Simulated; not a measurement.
Consider the redistribution: `O[SiH2]S` + `C[O][SnH]([OH])[Br]` → `CO[SiH](O)S` + `[OH][SnH2][Br]`.

Calculated with an electronic-structure code (gas phase, PBE0-D4/def2-TZVP geometries, no zero-point term in ΔE). CCSD(T)/CBS adds triple-zeta CCSD(T) − MP2 to the extrapolated MP2 energy (def2 sets, frozen cores). Elements past krypton have def2 core potentials. For Br, Sn outer-core shells are correlated without core-valence functions, which leaves a few kJ/mol of doubt a bond. Scalar relativity is left out up to krypton. Each species was taken in one conformer, which may not be the lowest.

| level | ΔE (kJ/mol) |
| --- | --- |
| HF/def2-TZVPP | -96.3 |
| CCSD/def2-TZVPP | -87.5 |

**Question.** What does CCSD(T)/CBS give? (An estimate is asked.)

**Answer.** The program gave: -78.8 kJ/mol. The listed levels differ from it by -17.5, -8.7 kJ/mol.

Largest T1 diagnostic among the species: 0.012.

From PBE to PBE0 (25 % exact exchange), in def2-TZVPP and without D4, ΔE moves by −9.1 kJ/mol. In def2-TZVPP, CCSD(T) changes the Hartree–Fock value by +12.3 kJ/mol (the triples alone add +3.4 kJ/mol) and MP2 changes it by +13.5 kJ/mol.

CCSD(T)/CBS has its own doubt, a few kJ/mol and more with outer-core shells, so smaller differences from it don't rank the levels.

Wall-clock times of runs on species here (6 to 11 atoms): PBE0-D4/def2-TZVPP single point (4 runs), 3.1 to 7 s each on 2 to 4 threads; PBE0-D4/def2-TZVP vibrational analysis (2 runs), 1.7 to 1.9 min each on 2 threads. They ran on various AMD EPYC and Arm Neoverse processors (where recorded). Some hosts were shared, so the times are rough. The program was a development build.
